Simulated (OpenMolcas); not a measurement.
## Ti2+: moving the ligands

Ti2+ with 5 ligands (cyanide (C-bound), chloride on the axis) in trigonal bipyramidal coordination (D3h) at 2.17 Å, the axial distance 2.554 Å. A charge of +0.6 e stands 3.2 Å behind each ligand. Ligand basis ANO-RCC-VDZP.

```yaml
Program: OpenMolcas
Method: CASSCF
Basis: ANO-RCC-VTZP [6s5p3d2f1g]
Scalar_Hamiltonian: DKH2, point nucleus
Active_space: 2 electrons in 5 orbitals (3d)
State_averaging: 2S+1 = 3 even, 10 roots; 2S+1 = 1 even, 15 roots
Spin-orbit_coupling: state interaction with AMFI integrals over the reference wave functions
```

Runs around this geometry, states (labels of D3, the rotations of D3h). Energies in cm-1 above the lowest state or level, χT in cm3 K/mol.

| R (Å) | Axial / equatorial distance | Ground state | First state of that spin | First gap with spin-orbit (degeneracies) | χT at 300 K | First state of another spin |
| --- | --- | --- | --- | --- | --- | --- |
| 2.17 | 1.106 | 2S+1 = 3 | 2106 | 3.7 (1, 2) | 1.024 | 1E 10721 |
| 2.05 | 1.177 | 2S+1 = 3 | 2616 | 2.8 (1, 2) | 1.021 | 1E 9999 |
| 2.17 | 1.177 | 2S+1 = 3 | 2631 | 3.7 (1, 2) | 1.025 | 1E 10667 |
| 2.26 | 1.177 | 3A2 | 3A1 2469 | 4.7 (1, 2) | 1.030 | 1E 11015 |

Without dynamic correlation the repulsion within the d shell is too large (B by tens of per cent), so at a given field states of lower spin stand too high. Ligand-to-metal charge-transfer states are missing. With cyanide B can be far above the real value. With no ligand orbital active B as a rule stays too high, so bands that hang on it stand too high and its fall with covalency is understated. No π* orbital is active, which lowers the field, and the bond length is a model value, so 10Dq can be off either way by tens of per cent, and charge-transfer states below the high d-d states are missing. The least metal-like active orbital is 79 % on the metal (Löwdin) and no ligand orbital is active, so the numbers are rough (holds for R = 2.17, ratio = 1.106). The least metal-like active orbital is 71 % on the metal (Löwdin) and no ligand orbital is active, so the numbers are rough (holds for R = 2.05, ratio = 1.177). The least metal-like active orbital is 80 % on the metal (Löwdin) and no ligand orbital is active, so the numbers are rough (holds for R = 2.17, ratio = 1.177). The least metal-like active orbital is 85 % on the metal (Löwdin) and no ligand orbital is active, so the numbers are rough (holds for R = 2.26, ratio = 1.177). No measured value stands beside these numbers; the geometry is a model, was not optimised and need not be the one that this ion takes.

A state without a sure symmetry label is named by its multiplicity alone.

Run times: 4 timed runs behind this (inputs of 9 atoms) needed 98 s to 2.2 min of wall time each, on one thread of Arm Neoverse V1 or Arm Neoverse V2. Launch command: `OMP_NUM_THREADS=1 MOLCAS_MEM=2457 MOLCAS_PROJECT=a pymolcas a.inp > a.log`. The hosts were shared with other jobs.
